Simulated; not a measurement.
The seaborgium ion Sg+, configuration [Hg] 5f14 6p4 6d3 7s2 7d2 (not the ground configuration).

All-electron calculation, Dirac Kohn-Sham, PBE, spin-unpolarised, spherical densities, finite nucleus; open shells fill j = l - 1/2 first; Fermi nuclear charge, rms radius 5.97 fm (estimated from 0.836 A^(1/3) + 0.57 fm). Program: a radial shooting solver on a logarithmic mesh with Libxc functionals.

Energy parts (hartree):
part                        energy
total                  -40741.9484
kinetic                 54954.4645
electron-nucleus      -109780.2787
Hartree                 14711.6130
exchange-correlation     -627.7471

Orbitals (lengths in bohr, moments of r in powers of bohr; <r^-3> diverges for s and p1/2):
orbital  occ.  eigenvalue (hartree)       <r^4>  <r^-3>  small-component weight
1s1/2       2             -6068.874   8.828e-08       -                1.79e-01
2s1/2       2             -1201.601  0.00001101       -                4.35e-02
2p1/2       2             -1167.398   5.923e-06       -                4.40e-02
2p3/2       4             -874.4749  0.00001509   59900                3.45e-02
3s1/2       2             -317.2845   0.0003930       -                1.52e-02
3p1/2       2             -300.9164   0.0003217       -                1.53e-02
3p3/2       4             -230.9948   0.0006321   15850                1.25e-02
3d3/2       4             -205.3348   0.0003853    2860                1.24e-02
3d5/2       6             -192.5877   0.0004606    1995                1.17e-02
4s1/2       2             -88.16794    0.007492       -                5.83e-03
4p1/2       2             -80.33458    0.007322       -                5.74e-03
4p3/2       4             -60.86619     0.01318    4517                4.66e-03
4d3/2       4             -48.60153     0.01279   788.5                4.44e-03
4d5/2       6             -45.28283     0.01483   531.9                4.20e-03
4f5/2       6             -29.13590     0.01285   141.7                3.85e-03
4f7/2       8             -28.18367     0.01377   129.7                3.76e-03
5s1/2       2             -22.06073      0.1150       -                2.12e-03
5p1/2       2             -18.68676      0.1288       -                2.01e-03
5p3/2       4             -13.38266      0.2342    1222                1.58e-03
5d3/2       4              -8.45798      0.3339   187.7                1.35e-03
5d5/2       6              -7.68692      0.3936   123.8                1.26e-03
6s1/2       2              -4.20822       2.346       -                5.65e-04
6p1/2       2              -3.09852       3.344       -                4.79e-04
6p3/2       2              -2.12814       6.969   210.6                3.34e-04
5f5/2       6              -2.07506       1.252   21.44                8.11e-04
5f7/2       8              -1.93698       1.400   19.15                7.76e-04
6d3/2       3              -0.88322       23.38   19.99                1.88e-04
7s1/2       2              -0.81183       70.30       -                1.10e-04
6d5/2       0              -0.80324       28.85   12.70                1.69e-04
7p1/2       0              -0.55214       135.9       -                8.13e-05
7p3/2       0              -0.41397       287.2   30.21                5.70e-05
7d3/2       2              -0.18447        1542   2.078                2.43e-05
7d5/2       0              -0.17597        1768   1.386                2.29e-05
6f5/2       0              -0.10851        2420  0.1882                1.57e-05
6f7/2       0              -0.10735        2522  0.1737                1.53e-05

The highest occupied level is 7d3/2 at -5.020 eV. The configuration is held as typed, so some empty levels lie below it. Summed over all electrons, <r^2> = 123.4 bohr^2, which gives a Langevin (diamagnetic) susceptibility term of -97.7 x 10^-6 cm^3/mol. The density falls to 0.001 e/bohr^3 at r = 5.81 bohr. The electron density at the nucleus is 2.053e+07 e/bohr^3.

The run behind this took 0.22 s (wall time) on one thread (processor not recorded).
